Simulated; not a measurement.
The fermium ion Fm2+, configuration [Xe] 4f14 5d10 5f12 6s1 6p6 7p1 (not the ground configuration).

Calculated with a radial shooting solver on a logarithmic mesh with Libxc functionals: Dirac Kohn-Sham, PBE, spin-unpolarised, spherical densities, finite nucleus; open shells are shared between the two j in proportion to 2j + 1; Fermi nuclear charge, rms radius 5.89 fm (estimated from 0.836 A^(1/3) + 0.57 fm).

Energy parts (eV):
part                       energy
total                  -949079.04
kinetic                1221379.77
electron-nucleus      -2502997.87
Hartree                 347781.71
exchange-correlation    -15242.65

Orbitals (lengths in bohr, moments of r in powers of bohr):
orbital	occ.	eigenvalue (eV)	<r>
1s1/2	2	-142159.8	0.01201
2s1/2	2	-27448.01	0.04948
2p1/2	2	-26588.17	0.03950
2p3/2	4	-20741.88	0.05089
3s1/2	2	-7122.760	0.1294
3p1/2	2	-6719.770	0.1208
3p3/2	4	-5343.567	0.1412
3d3/2	4	-4708.111	0.1211
3d5/2	6	-4443.651	0.1270
4s1/2	2	-1914.051	0.2792
4p1/2	2	-1725.701	0.2760
4p3/2	4	-1352.150	0.3147
4d3/2	4	-1054.422	0.3084
4d5/2	6	-988.0918	0.3195
4f5/2	6	-595.7373	0.3022
4f7/2	8	-577.3166	0.3075
5s1/2	2	-455.4823	0.5677
5p1/2	2	-377.5130	0.5844
5p3/2	4	-280.8978	0.6659
5d3/2	4	-166.6589	0.7280
5d5/2	6	-152.3719	0.7559
6s1/2	1	-81.1693	1.246
6p1/2	2	-57.6770	1.378
6p3/2	4	-42.2049	1.631
5f5/2	5.14286	-27.7757	1.060
5f7/2	6.85714	-25.7357	1.094
7s1/2	0	-18.5203	3.089
6d3/2	0	-17.5100	2.356
6d5/2	0	-16.4767	2.481
7p1/2	0.333333	-13.7622	3.652
7p3/2	0.666667	-11.8064	4.173
6f5/2	0	-5.3300	5.891
6f7/2	0	-5.3011	5.935

The highest occupied level is 7p3/2 at -11.806 eV. The configuration is held as typed, so some empty levels lie below it. The electron density at the nucleus is 1.217e+07 e/bohr^3. The density falls to 0.001 e/bohr^3 at r = 4.57 bohr.

Time and hardware: the calculation behind this took 0.26 s of wall time on one thread (processor not recorded).
